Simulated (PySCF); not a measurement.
Estimate the missing entries of this data sheet.

C3H14OSi3.
SMILES: `CCC[SiH2]O[SiH2][SiH3]`

Conformer (atom-mapped SMILES and torsion angles): `[CH3:1][CH2:2][CH2:3][SiH2:4][O:5][SiH2:6][SiH3:7]`: C1–C2–C3–Si4 62°, C2–C3–Si4–O5 168°, C3–Si4–O5–Si6 0°, Si4–O5–Si6–Si7 -51°.

```json
{"property": "point group", "level": "PBE0-D3(BJ)/def2-SVP", "value": "C1"}
{"property": "rotational constants A, B, C", "level": "PBE0-D3(BJ)/def2-SVP", "value": "2.393, 0.620, 0.525 GHz"}
{"property": "dipole moment", "level": "B3LYP/def2-SVPD", "value": "1.19 D"}
{"property": "HOMO energy", "level": "B3LYP/def2-SVPD", "value": "?"}
{"property": "LUMO energy", "level": "B3LYP/def2-SVPD", "value": "-0.53 eV"}
{"property": "lowest singlet excitation", "level": "TDDFT B3LYP/def2-SVPD", "value": "6.04 eV (205 nm, f = 0.012)"}
{"property": "strongest line among the 10 lowest singlet transitions", "level": "TDDFT B3LYP/def2-SVPD", "value": "?"}
{"property": "lowest triplet excitation (Tamm–Dancoff)", "level": "TDA B3LYP/def2-SVPD", "value": "5.52 eV"}
{"property": "static isotropic polarisability", "level": "B3LYP/def2-SVPD", "value": "124.7 au"}
{"property": "vertical ionisation energy", "level": "ΔSCF B3LYP/def2-SVPD", "value": "9.33 eV"}
{"property": "electronic spatial extent ⟨r²⟩ about the centre of nuclear charge", "level": "B3LYP/def2-SVPD", "value": "2231 bohr²"}
{"property": "13C chemical shifts (computed TMS as zero) by class", "level": "GIAO KT3/pcSseg-1", "value": "23.0 (1 C), 19.8 (1 C), 18.7 (1 C) ppm"}
{"property": "1H chemical shifts (computed TMS as zero) by class", "level": "GIAO KT3/pcSseg-1", "value": "?"}
{"property": "isotropic shieldings of nuclei other than C and H, by class", "level": "GIAO KT3/pcSseg-1", "value": "320 (1 O), 376 (1 Si), 393 (1 Si), 468 (1 Si) ppm"}
{"property": "core binding energies", "level": "ΔSCF SCAN, pcX-2 on the ionised atom, pcseg-1 elsewhere, spin-free X2C, 2p3/2 from a spin–orbit splitting computed afterwards within the 2p shell", "value": "Si2p3/2 106.5, Si2p3/2 107.1, Si2p3/2 107.1, C1s 290.1, C1s 290.6, C1s 290.7, O1s 537.5, Si1s 1846.1, Si1s 1847.0, Si1s 1847.0 eV"}
```

The electronic properties come from PySCF, for the isolated species, density fitting. Geometry: PBE0-D3(BJ)/def2-SVP, one conformer, isolated molecule. NMR classes are plain means over equivalent atoms (diastereotopic ones count apart unless rotation or inversion swaps them), as if these changed places fast; in this geometry the members of some classes differ.

Task: The strongest line among the 10 lowest singlet transitions?

Result: S7 at 7.26 eV (171 nm, f = 0.166).

Task: What is the HOMO energy?

Result: -7.55 eV.

Task: What are the 1H chemical shifts (computed TMS as zero) by class?

Result: 5.39 (2 H), 5.02 (2 H), 3.37 (3 H), 1.64 (2 H), 1.04 (2 H), 0.89 (3 H) ppm.

The vertical singlet–triplet gap S1 − T1 is 0.52 eV (TDDFT singlet less Tamm–Dancoff triplet; S1: HOMO→LUMO, weight 0.97; T1: HOMO→LUMO, weight 0.91). No computed singlet falls in the visible range (750 to 380 nm, 1.65 to 3.26 eV); S1 lies 2.78 eV above its blue end. The ΔSCF ionisation energy exceeds −ε(HOMO) by 1.78 eV with B3LYP.

Time and hardware: 4 timed runs behind this (inputs of 21 atoms) took 48 s to 6.6 min of wall time each, on one thread of Arm Neoverse V1. Of these: KT3/pcSseg-1 NMR shielding, 48 s; PBE0-D3(BJ)/def2-SVP geometry optimisation, 3.8 min; TDDFT B3LYP/def2-SVPD, 6.6 min. Each time covers all that its run computed. The hosts were shared, so the times are rough.
